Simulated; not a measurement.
**Ligand exchange: C4H3F5 + C3H8Sn → C4H4F4 + C3H7FSn**

Gas-phase species: C4H3F5 `FC/C(F)=C\C(F)(F)F`, singlet; C3H8Sn `C=[CH][SnH2][CH3]`, singlet; C4H4F4 `FC/C=C\C(F)(F)F`, singlet; C3H7FSn `C=[CH][SnH]([CH3])[F]`, singlet. The partners trade F for H: C–F and Sn–H bonds give way to C–H and Sn–F.

Shapes, held fixed at every level: PBE0-D4/def2-TZVP. Flexible molecules stand in one conformer, not always the lowest. Programs: an electronic-structure code. The zero-point and thermal change to 298 K, harmonic and unscaled (PBE0-D4/def2-TZVP), is +8.3 kJ/mol.

```tsv
level	kind	ΔH(298 K) (kJ/mol)
HF/def2-SVP	Hartree–Fock	-121.3
BHLYP-D4/def2-TZVPP	global hybrid	-127.9
wB97X-V/def2-TZVPP	range-separated hybrid	-122.3
B2PLYP/def2-TZVPP	double hybrid	-128.4
MP2/def2-SVP	perturbation theory	-123.3
CCSD(T)/def2-SVP	coupled cluster or CI	-114.3
MP2/def2-TZVPP	perturbation theory	-128.4
```

MP2/def2-TZVPP gives ΔH(298 K) = -128.4 kJ/mol; the levels span -128.4 to -114.3. The median of the levels is -123.3. No measured value is set beside it here. For atoms past krypton def2 sets carry core potentials with scalar relativity. Outer-core shells of Sn are correlated, in sets that cover them unevenly.

Run times: 24 timed runs behind this (inputs of 12 atoms) took 1.2 s to 5.7 min of wall time each (median 11 s), on 2 to 4 threads of various AMD EPYC, Arm Neoverse and Intel Xeon processors, plus one NVIDIA H100 GPU for 6 of the runs. The hosts and some GPUs were shared, so the times are rough. The program was a development build.
